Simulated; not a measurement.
A short molecular-dynamics run on MnN tetraethynylporphyrin (C₂₈H₁₂MnN₅).

```yaml
crystal:
  periodic: [false, false, false]
  atoms:
    - {symbol: C, position_ang: [3.363567, 5.071480, -0.037866]}
    - {symbol: C, position_ang: [2.687701, 4.057566, -0.034092]}
    - {symbol: C, position_ang: [1.899823, 2.871051, -0.029379]}
    - {symbol: C, position_ang: [2.560222, 1.631802, -0.033331]}
    - {symbol: C, position_ang: [3.991041, 1.507045, -0.070379]}
    - {symbol: C, position_ang: [4.262411, 0.170455, -0.068893]}
    - {symbol: C, position_ang: [2.993457, -0.502317, -0.031351]}
    - {symbol: N, position_ang: [1.953570, 0.397631, -0.020254]}
    - {symbol: C, position_ang: [2.868460, -1.900994, -0.025536]}
    - {symbol: C, position_ang: [4.056444, -2.686679, -0.023771]}
    - {symbol: C, position_ang: [5.073937, -3.357177, -0.020583]}
    - {symbol: C, position_ang: [1.629604, -2.562050, -0.032786]}
    - {symbol: C, position_ang: [1.504905, -3.992823, -0.073054]}
    - {symbol: C, position_ang: [0.168174, -4.264192, -0.073816]}
    - {symbol: C, position_ang: [-0.504725, -2.995298, -0.033715]}
    - {symbol: N, position_ang: [0.395332, -1.955557, -0.019755]}
    - {symbol: C, position_ang: [-1.903380, -2.869661, -0.027162]}
    - {symbol: C, position_ang: [-2.690175, -4.056901, -0.028567]}
    - {symbol: C, position_ang: [-3.363079, -5.072821, -0.029264]}
    - {symbol: C, position_ang: [-2.563993, -1.630430, -0.030887]}
    - {symbol: C, position_ang: [-3.994891, -1.505559, -0.066872]}
    - {symbol: C, position_ang: [-4.266182, -0.168874, -0.067081]}
    - {symbol: C, position_ang: [-2.997196, 0.503919, -0.031000]}
    - {symbol: N, position_ang: [-1.957412, -0.396190, -0.019223]}
    - {symbol: C, position_ang: [-2.871996, 1.902603, -0.027125]}
    - {symbol: C, position_ang: [-4.059156, 2.689534, -0.031412]}
    - {symbol: C, position_ang: [-5.074137, 3.363817, -0.035464]}
    - {symbol: C, position_ang: [-1.632971, 2.563527, -0.032693]}
    - {symbol: C, position_ang: [-1.508183, 3.994387, -0.071167]}
    - {symbol: C, position_ang: [-0.171442, 4.265777, -0.071720]}
    - {symbol: C, position_ang: [0.501280, 2.996830, -0.033710]}
    - {symbol: N, position_ang: [-0.398828, 1.956988, -0.020228]}
    - {symbol: H, position_ang: [3.960058, 5.965049, -0.039327]}
    - {symbol: H, position_ang: [4.682292, 2.346777, -0.099820]}
    - {symbol: H, position_ang: [5.226532, -0.333051, -0.097206]}
    - {symbol: H, position_ang: [5.971341, -3.947894, -0.016622]}
    - {symbol: H, position_ang: [2.344135, -4.684612, -0.103528]}
    - {symbol: H, position_ang: [-0.334779, -5.228474, -0.104586]}
    - {symbol: H, position_ang: [-3.956373, -5.968552, -0.028888]}
    - {symbol: H, position_ang: [-4.686712, -2.344849, -0.095070]}
    - {symbol: H, position_ang: [-5.230489, 0.334295, -0.095410]}
    - {symbol: H, position_ang: [-5.968956, 3.958433, -0.037282]}
    - {symbol: H, position_ang: [-2.347638, 4.685909, -0.100444]}
    - {symbol: H, position_ang: [0.331324, 5.230227, -0.101778]}
    - {symbol: Mn, position_ang: [-0.001747, 0.000823, 0.371802]}
    - {symbol: N, position_ang: [-0.001467, 0.001326, 1.850894]}
basis:
  gaussian: {orbitals: "6-31G*", fitting: {mean_field: def2-universal-jkfit}}
hamiltonian: {xc: {name: revPBE}, dispersion: d3bj}
md: {timestep: 0.5 fs, n_steps: 15, ensemble: nvt_langevin, temperature: 700, initial_velocities: maxwell_boltzmann, friction: 0.01, seed: 643}
scf: {omitted_lower_state_checks: [starts]}
```

```sh
$ dft run in.yaml --threads 2 --pin off --events-out ev --progress --plain --max-ram 22528MiB --backend cuda --devices 0, --max-vram 18GiB
```

```csv
step,time (fs),potential energy (eV),kinetic (eV),T (K)
0,0.0,-67986.2209,4.0717,685
1,0.5,-67986.1366,4.0969,689
2,1.0,-67985.9316,3.7311,627
3,1.5,-67985.6592,3.5808,602
4,2.0,-67985.3716,3.2714,550
5,2.5,-67985.1174,2.8903,486
6,3.0,-67984.9152,2.7385,461
7,3.5,-67984.7632,2.6070,438
8,4.0,-67984.6547,2.5235,424
9,4.5,-67984.5704,2.3778,400
10,5.0,-67984.4948,2.3681,398
11,5.5,-67984.4143,2.3322,392
12,6.0,-67984.3202,2.2067,371
13,6.5,-67984.2175,2.0850,351
14,7.0,-67984.1191,1.9319,325
15,7.5,-67984.0449,1.8616,313
```

Velocities are drawn at the set temperature; a run this short doesn't reach equilibrium. Under Langevin dynamics the printed temperature counts 3N degrees of freedom, so it starts below the set value.

The 6-31G sets use Cartesian d functions. The restricted singlet is unstable towards broken spin symmetry in Hartree–Fock (as tested in another run); at RKS revPBE-D3(BJ)/6-31G* this wasn't settled.

Frames (Å, forces in eV/Å):

```xyz
46
time=0.0 fs
C     3.364    5.071   -0.038    0.316    0.475   -0.005
C     2.688    4.058   -0.034   -0.182   -0.268    0.006
C     1.900    2.871   -0.029    0.009    0.013    0.008
C     2.560    1.632   -0.033    0.043    0.515   -0.008
C     3.991    1.507   -0.070    0.270    0.369   -0.007
C     4.262    0.170   -0.069    0.393   -0.234   -0.006
C     2.993   -0.502   -0.031    0.241   -0.458   -0.004
N     1.954    0.398   -0.020   -0.599   -0.122    0.020
C     2.868   -1.901   -0.026    0.013   -0.008    0.010
C     4.056   -2.687   -0.024   -0.271    0.177    0.001
C     5.074   -3.357   -0.021    0.475   -0.314   -0.004
C     1.630   -2.562   -0.033    0.513   -0.043   -0.004
C     1.505   -3.993   -0.073    0.362   -0.270   -0.007
C     0.168   -4.264   -0.074   -0.229   -0.389   -0.006
C    -0.505   -2.995   -0.034   -0.456   -0.240   -0.007
N     0.395   -1.956   -0.020   -0.122    0.606    0.019
C    -1.903   -2.870   -0.027   -0.007   -0.011    0.011
C    -2.690   -4.057   -0.029    0.178    0.269    0.002
C    -3.363   -5.073   -0.029   -0.315   -0.475   -0.005
C    -2.564   -1.630   -0.031   -0.044   -0.516   -0.004
C    -3.995   -1.506   -0.067   -0.270   -0.365   -0.007
C    -4.266   -0.169   -0.067   -0.392    0.231   -0.007
C    -2.997    0.504   -0.031   -0.242    0.458   -0.006
N    -1.957   -0.396   -0.019    0.601    0.122    0.019
C    -2.872    1.903   -0.027   -0.011    0.008    0.008
C    -4.059    2.690   -0.031    0.270   -0.180    0.005
C    -5.074    3.364   -0.035   -0.475    0.315   -0.005
C    -1.633    2.564   -0.033   -0.515    0.044   -0.005
C    -1.508    3.994   -0.071   -0.363    0.269   -0.007
C    -0.171    4.266   -0.072    0.225    0.391   -0.009
C     0.501    2.997   -0.034    0.456    0.238   -0.006
N    -0.399    1.957   -0.020    0.126   -0.603    0.021
H     3.960    5.965   -0.039   -0.009   -0.010    0.001
H     4.682    2.347   -0.100   -0.004    0.009   -0.002
H     5.227   -0.333   -0.097   -0.001   -0.011   -0.001
H     5.971   -3.948   -0.017   -0.012    0.006    0.002
H     2.344   -4.685   -0.104    0.012    0.006   -0.001
H    -0.335   -5.228   -0.105   -0.014    0.000   -0.002
H    -3.956   -5.969   -0.029    0.008    0.012    0.002
H    -4.687   -2.345   -0.095    0.005   -0.011   -0.001
H    -5.230    0.334   -0.095    0.001    0.012   -0.001
H    -5.969    3.958   -0.037    0.010   -0.008    0.002
H    -2.348    4.686   -0.100   -0.011   -0.004   -0.001
H     0.331    5.230   -0.102    0.015   -0.001   -0.001
Mn   -0.002    0.001    0.372   -0.001   -0.001   -1.573
N    -0.001    0.001    1.851    0.000    0.000    1.568
46
time=1.5 fs
C     3.364    5.063   -0.035    0.863    1.270    0.031
C     2.689    4.064   -0.030   -0.869   -1.551    0.013
C     1.912    2.864   -0.026   -0.679    0.692   -0.075
C     2.550    1.629   -0.030    0.408    0.295    0.002
C     3.981    1.518   -0.059    1.904    0.538    0.065
C     4.265    0.167   -0.058    0.848   -0.386    0.115
C     2.987   -0.483   -0.027    0.413   -2.562   -0.045
N     1.942    0.381   -0.020   -0.529    0.919   -0.054
C     2.857   -1.914   -0.027    0.396    0.729   -0.108
C     4.065   -2.699   -0.045   -1.787    1.090    0.103
C     5.075   -3.360   -0.019    1.793   -1.144    0.005
C     1.609   -2.573   -0.042    2.225    0.308    0.217
C     1.515   -3.997   -0.056   -0.592   -0.068   -0.307
C     0.166   -4.255   -0.087   -0.219   -3.015    0.328
C    -0.498   -2.991   -0.018   -1.576   -0.565   -0.266
N     0.400   -1.966   -0.014   -0.639    1.303   -0.019
C    -1.910   -2.870   -0.030    0.494    0.207    0.168
C    -2.688   -4.053   -0.011   -0.349   -0.566   -0.118
C    -3.366   -5.075   -0.025    1.576    2.410    0.016
C    -2.572   -1.630   -0.035    0.597   -0.465    0.099
C    -3.994   -1.506   -0.062   -0.190   -0.628   -0.082
C    -4.259   -0.174   -0.071   -1.938    0.755    0.140
C    -3.008    0.501   -0.023    0.518    0.493   -0.042
N    -1.953   -0.394   -0.010    0.136    0.000   -0.137
C    -2.870    1.891   -0.017    0.386    1.102   -0.048
C    -4.041    2.713   -0.045   -0.198   -0.237    0.075
C    -5.074    3.371   -0.049    0.642   -0.365   -0.015
C    -1.620    2.579   -0.023   -1.750   -0.914   -0.005
C    -1.506    4.004   -0.070   -0.873   -0.541   -0.026
C    -0.194    4.252   -0.089    2.293    1.111    0.133
C     0.510    2.997   -0.042    0.282    0.358    0.029
N    -0.400    1.970   -0.012    0.492   -1.025   -0.011
H     3.975    5.936    0.005    0.145    0.275   -0.024
H     4.744    2.370   -0.056   -1.298   -1.075   -0.042
H     5.224   -0.429   -0.041   -0.946    0.954   -0.090
H     5.991   -3.944   -0.002   -0.388    0.234   -0.023
H     2.362   -4.661   -0.100    0.216   -0.301    0.018
H    -0.300   -5.325   -0.090    0.544    2.171   -0.050
H    -3.920   -5.927   -0.020   -1.468   -2.240    0.023
H    -4.661   -2.362   -0.082   -0.181   -0.006   -0.017
H    -5.259    0.329   -0.070    0.902   -0.362   -0.057
H    -5.954    3.955   -0.073   -0.590    0.408   -0.011
H    -2.311    4.697   -0.100   -0.789    0.525   -0.002
H     0.319    5.212   -0.087   -0.018    0.069   -0.100
Mn    0.002    0.007    0.359   -0.258   -0.252   -0.696
N    -0.010   -0.007    1.848    0.051    0.055    0.888
46
time=3.5 fs
C     3.367    5.056   -0.032    1.012    1.482    0.050
C     2.693    4.065   -0.022   -1.260   -2.361   -0.013
C     1.926    2.856   -0.023   -1.409    1.306   -0.147
C     2.537    1.621   -0.024    0.953    0.155   -0.017
C     3.974    1.531   -0.042    2.459   -0.222    0.188
C     4.270    0.165   -0.040    0.388   -0.275    0.281
C     2.980   -0.462   -0.022    0.720   -4.562   -0.100
N     1.926    0.361   -0.021   -0.329    2.039   -0.128
C     2.844   -1.930   -0.030    0.895    1.515   -0.248
C     4.072   -2.709   -0.073   -2.459    1.405    0.235
C     5.083   -3.367   -0.014    1.944   -1.177    0.001
C     1.588   -2.584   -0.053    4.056    0.505    0.490
C     1.531   -4.000   -0.031   -1.794   -0.154   -0.763
C     0.163   -4.251   -0.109    0.825   -3.877    0.886
C    -0.487   -2.985    0.001   -2.804   -1.152   -0.593
N     0.405   -1.977   -0.005   -1.194    2.154   -0.070
C    -1.915   -2.869   -0.034    0.965    0.293    0.401
C    -2.685   -4.053    0.012   -0.309   -0.519   -0.276
C    -3.364   -5.072   -0.020    0.869    1.328    0.060
C    -2.582   -1.629   -0.038    1.397   -0.387    0.193
C    -3.994   -1.508   -0.058   -0.230   -0.786   -0.153
C    -4.255   -0.178   -0.077   -2.849    0.742    0.347
C    -3.023    0.498   -0.011    1.419    0.548   -0.100
N    -1.948   -0.391    0.000   -0.450   -0.173   -0.313
C    -2.869    1.878   -0.005    0.670    2.237   -0.071
C    -4.017    2.741   -0.061   -0.876   -0.270    0.141
C    -5.072    3.379   -0.071    1.466   -0.819   -0.004
C    -1.610    2.594   -0.004   -2.744   -1.916   -0.072
C    -1.504    4.010   -0.070   -2.553   -0.427    0.000
C    -0.219    4.241   -0.113    4.588    1.529    0.231
C     0.520    2.996   -0.052   -0.074    0.661    0.050
N    -0.399    1.987   -0.001    0.807   -1.559   -0.023
H     3.990    5.901    0.064    0.435    0.728   -0.017
H     4.780    2.366   -0.015   -1.782   -1.178   -0.105
H     5.193   -0.507    0.030   -1.029    1.481   -0.246
H     6.011   -3.931    0.006   -0.402    0.211   -0.034
H     2.388   -4.645   -0.093    0.271   -0.412    0.044
H    -0.240   -5.377   -0.077    0.282    2.810   -0.183
H    -3.931   -5.942   -0.022   -0.842   -1.284    0.028
H    -4.633   -2.382   -0.065   -0.351    0.029   -0.039
H    -5.270    0.312   -0.039    1.127   -0.373   -0.161
H    -5.945    3.964   -0.118   -0.758    0.540   -0.035
H    -2.290    4.736   -0.102   -0.654    0.217    0.038
H     0.294    5.193   -0.076    0.098    0.371   -0.217
Mn    0.007    0.015    0.341   -0.625   -0.542    0.541
N    -0.021   -0.017    1.846    0.132    0.136   -0.080
46
time=5.5 fs
C     3.372    5.054   -0.033    1.185    1.564    0.213
C     2.694    4.059   -0.013   -0.745   -1.778   -0.042
C     1.936    2.850   -0.019   -2.028    1.458   -0.241
C     2.526    1.611   -0.018    1.423    0.308   -0.033
C     3.976    1.544   -0.028    0.925   -2.404    0.208
C     4.270    0.164   -0.023   -0.957    0.434    0.308
C     2.972   -0.457   -0.018    0.792   -5.236   -0.153
N     1.907    0.348   -0.023    0.262    2.496   -0.186
C     2.832   -1.946   -0.033    1.507    2.008   -0.365
C     4.078   -2.717   -0.101   -1.737    0.846    0.448
C     5.098   -3.379   -0.005    0.048    0.067   -0.111
C     1.580   -2.598   -0.061    4.492    0.911    0.720
C     1.544   -4.004   -0.007   -2.247   -0.674   -1.202
C     0.163   -4.261   -0.126    1.859   -2.350    1.419
C    -0.485   -2.983    0.019   -3.044   -1.632   -0.906
N     0.406   -1.980    0.005   -1.260    2.166   -0.176
C    -1.919   -2.868   -0.041    1.132    0.174    0.663
C    -2.685   -4.056    0.033    0.154    0.176   -0.415
C    -3.363   -5.067   -0.015   -0.965   -1.476    0.025
C    -2.591   -1.633   -0.039    1.965   -0.138    0.250
C    -3.996   -1.512   -0.054   -0.310   -0.600   -0.194
C    -4.258   -0.180   -0.081   -1.964    0.108    0.435
C    -3.034    0.499   -0.001    1.933    0.305   -0.174
N    -1.945   -0.389    0.008   -1.006   -0.289   -0.457
C    -2.869    1.873    0.004    0.856    2.791   -0.075
C    -3.996    2.763   -0.077   -1.407   -0.291    0.201
C    -5.066    3.385   -0.092    1.088   -0.498   -0.051
C    -1.609    2.604    0.015   -2.951   -2.425   -0.184
C    -1.507    4.014   -0.074   -3.950    0.383    0.046
C    -0.232    4.234   -0.134    5.791    2.291    0.304
C     0.526    2.999   -0.062   -0.197    0.722    0.080
N    -0.397    2.000    0.007    0.769   -1.868   -0.010
H     4.033    5.884    0.130   -0.067    0.133   -0.145
H     4.749    2.316    0.011   -0.579    0.308   -0.066
H     5.133   -0.522    0.090   -0.018    1.014   -0.276
H     6.020   -3.906    0.016    0.424   -0.300   -0.025
H     2.416   -4.646   -0.080   -0.085   -0.167    0.090
H    -0.179   -5.338   -0.055   -0.474    1.516   -0.277
H    -3.967   -5.990   -0.039    0.569    0.868    0.080
H    -4.629   -2.386   -0.047   -0.452   -0.046   -0.065
H    -5.239    0.284   -0.027   -0.031    0.214   -0.158
H    -5.954    3.983   -0.158   -0.041    0.074   -0.001
H    -2.298    4.784   -0.102    0.158   -0.678    0.088
H     0.282    5.194   -0.067   -0.047    0.109   -0.340
Mn    0.009    0.023    0.323   -0.986   -0.830    1.558
N    -0.034   -0.027    1.842    0.218    0.237   -0.813
46
time=7.5 fs
C     3.377    5.060   -0.037    0.699    0.580    0.422
C     2.692    4.050   -0.003    0.372   -0.285   -0.081
C     1.942    2.847   -0.015   -2.375    1.323   -0.344
C     2.515    1.602   -0.016    1.857    0.476   -0.009
C     3.980    1.546   -0.013   -1.654   -4.615    0.100
C     4.263    0.168   -0.004   -1.933    0.857    0.207
C     2.965   -0.467   -0.014    0.599   -4.743   -0.159
N     1.892    0.344   -0.025    0.823    2.344   -0.237
C     2.825   -1.953   -0.036    1.971    1.915   -0.478
C     4.082   -2.723   -0.129   -0.781    0.262    0.734
C     5.113   -3.390    0.008   -1.404    1.012   -0.290
C     1.583   -2.613   -0.066    3.893    1.489    0.897
C     1.547   -4.011    0.013   -1.824   -1.296   -1.570
C     0.169   -4.281   -0.140    2.746    1.918    1.616
C    -0.494   -2.985    0.033   -2.067   -1.878   -1.168
N     0.406   -1.980    0.013   -1.171    1.554   -0.299
C    -1.919   -2.869   -0.042    0.977    0.017    0.810
C    -2.681   -4.061    0.052    0.114    0.185   -0.521
C    -3.366   -5.066   -0.007   -1.438   -2.267   -0.030
C    -2.595   -1.639   -0.040    1.983    0.297    0.267
C    -3.999   -1.517   -0.053   -0.380   -0.331   -0.238
C    -4.269   -0.180   -0.085   -0.278   -0.546    0.507
C    -3.038    0.503    0.012    1.737    0.010   -0.322
N    -1.943   -0.386    0.011   -1.426   -0.409   -0.499
C    -2.869    1.879    0.015    0.835    2.632   -0.074
C    -3.980    2.781   -0.093   -1.617   -0.401    0.265
C    -5.059    3.388   -0.110    0.268    0.075   -0.161
C    -1.616    2.608    0.035   -2.428   -2.414   -0.318
C    -1.519    4.016   -0.076   -2.630    0.766    0.049
C    -0.224    4.230   -0.155    4.518    2.683    0.453
C     0.530    3.005   -0.071   -0.289    0.502    0.106
N    -0.392    2.006    0.012    0.439   -1.801    0.018
H     4.080    5.858    0.193   -0.439   -0.195   -0.297
H     4.698    2.274    0.022    1.451    2.397    0.053
H     5.086   -0.504    0.136    1.050    0.265   -0.186
H     6.046   -3.877    0.025    0.745   -0.491   -0.027
H     2.444   -4.653   -0.065   -0.634    0.191    0.160
H    -0.141   -5.254   -0.028   -1.751   -2.204   -0.059
H    -3.980   -6.018   -0.052    1.063    1.656    0.157
H    -4.644   -2.386   -0.044   -0.353   -0.014   -0.071
H    -5.222    0.261   -0.018   -1.252    0.815   -0.107
H    -5.970    3.995   -0.207    0.761   -0.446    0.087
H    -2.297    4.812   -0.099    0.301   -0.931    0.095
H     0.280    5.206   -0.065   -0.147   -0.218   -0.443
Mn    0.010    0.032    0.308   -1.216   -1.066    2.319
N    -0.045   -0.036    1.836    0.286    0.328   -1.333
```

Hardware: 2 threads of AMD EPYC 7R13 on a shared host and a share (18 GiB) of an NVIDIA H100 80GB HBM3. Wall time 97 s, peak host memory 1.1 GiB.
